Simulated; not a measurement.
Frontier orbitals of CH7NSiZn, SMILES `C[N]([SiH3])[ZnH]`.

```xyz
11

C     1.3173    0.5037   -0.4078
N    -0.0609    0.2718   -0.0017
Si   -0.5702   -1.3411    0.2550
Zn   -1.2717    1.6211    0.2465
H     2.0325    0.1301    0.3373
H     1.5314    1.5676   -0.5431
H     1.5523    0.0108   -1.3607
H    -0.4498   -2.1957   -0.9652
H     0.2000   -2.0353    1.3314
H    -2.0067   -1.2788    0.6571
H    -2.2741    2.7458    0.4514
```

Total charge 0; spin multiplicity 1. For Zn the d shell is correlated and the shells below it are frozen. Scalar relativity is left out up to krypton. All single points use the PBE0-D4/def2-TZVP geometry. Basis def2-TZVPP.

Orbital energies of one run (eV). Highest occupied ones, from the top: -5.75, -7.53, -8.34, -8.49, -8.64, -10.28, -10.86, -11.12, -12.28, -12.36, -12.37, -12.38, -12.80, -13.65. Empty: -1.22, -0.98, -0.88, 0.78, 0.86, 1.12.

Problem. Which functional gave them?
A. ωB97M-V
B. r2SCAN0
C. B97M-V
D. B3LYP

Solution. C. HOMO energies: B97M-V -5.75, ωB97M-V -8.90, B3LYP -6.41, r2SCAN0 -6.77 eV.

B3LYP here is the variant with VWN-RPA as its local correlation; programs differ in this.

Wall-clock times of runs on this molecule (11 atoms): PBE0-D4/def2-TZVPP single point, 1.9 s; B97M-V/def2-TZVPP single point, 4 s; wB97M-V/def2-TZVPP single point, 6.5 s; PBE0-D4/def2-TZVP relaxation, 25 s; PBE0-D4/def2-TZVP vibrational analysis, 85 s. They ran on 4 threads of Intel Xeon 6985P-C. The hosts were shared, so the times are rough. The program was a development build.
